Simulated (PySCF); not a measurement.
## Rn²⁺ (radon, charge +2) across methods

[Xe] 4f14 5d10 6s2 6p4, high-spin 3P determinant. All numbers are calculated (PySCF 2.14, scalar relativity through the core potential, in aug-cc-pVTZ-PP with one added diffuse shell each of d, f type with ECP60MDF (6s5p5d3f, 67 functions)).

```csv
method,E (hartree),mean ε 6s β (eV),mean ε 6p α (eV),mean ε 6p β (eV),Σ⟨r²⟩ (bohr²),⟨S²⟩
M06-L,-287.6707,-39.411,-25.363,-23.970,49.81,2.002
PBE,-287.5550,-39.556,-25.700,-24.167,49.65,2.002
UHF,-286.45438,-44.232,-30.389,-28.140,50.03,2.008
r2SCAN,-287.6607,-39.735,-26.199,-24.444,49.58,2.004
CAM-B3LYP,-287.5270,-42.735,-28.385,-26.873,49.74,2.002
wB97X-V,-287.5194,-43.837,-29.361,-27.926,49.61,2.002
LDA,-287.1876,-40.052,-25.824,-24.389,49.68,2.001
PBE0,-287.5474,-41.074,-27.109,-25.429,49.61,2.003
MN15,-286.9457,-42.583,-27.819,-26.133,49.50,2.003
```

Energies and moments cover only the electrons outside the core potential. Spin-orbit coupling is strong in this species (close to jj coupling), so the high-spin LS determinant is a model state, not a physical level.
